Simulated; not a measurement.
Q: The mean radii <r> (bohr) of the occupied orbitals of an atom or ion are listed with their occupations. Calculated with a radial shooting solver on a logarithmic mesh with Libxc functionals: non-relativistic Kohn-Sham, PBE, spin-polarised, spherical densities, point nucleus.

| orbital | occ. | <r> |
|---|---|---|
| 1s up | 1 | 0.01467 |
| 1s down | 1 | 0.01467 |
| 2s up | 1 | 0.06113 |
| 2s down | 1 | 0.06113 |
| 2p up | 3 | 0.05148 |
| 2p down | 3 | 0.05148 |
| 3s up | 1 | 0.1507 |
| 3s down | 1 | 0.1507 |
| 3p up | 3 | 0.1425 |
| 3p down | 3 | 0.1425 |
| 3d up | 5 | 0.1229 |
| 3d down | 5 | 0.1229 |
| 4s up | 1 | 0.3132 |
| 4s down | 1 | 0.3131 |
| 4p up | 3 | 0.3105 |
| 4p down | 3 | 0.3104 |
| 4d up | 5 | 0.3022 |
| 4d down | 5 | 0.3020 |
| 4f up | 7 | 0.2806 |
| 4f down | 7 | 0.2804 |
| 5s up | 1 | 0.5872 |
| 5s down | 1 | 0.5870 |
| 5p up | 3 | 0.5966 |
| 5p down | 3 | 0.5965 |
| 5d up | 4 | 0.6152 |

Name the element and its charge. Open shells, if any, are filled with parallel spins first.

A: Z = 103, lawrencium, charge +31: Lr31+ in [Xe] 4f14 5d4. The 1s radius gives Z: for a bare nucleus <r> = 1.5/Z, 0.01456 bohr for Z = 103, and screening makes it slightly larger (0.01467 here). The occupations add up to 72, and the charge is Z minus that.

Run time: the calculation behind this took 0.19 s of wall time on one thread (processor not recorded).
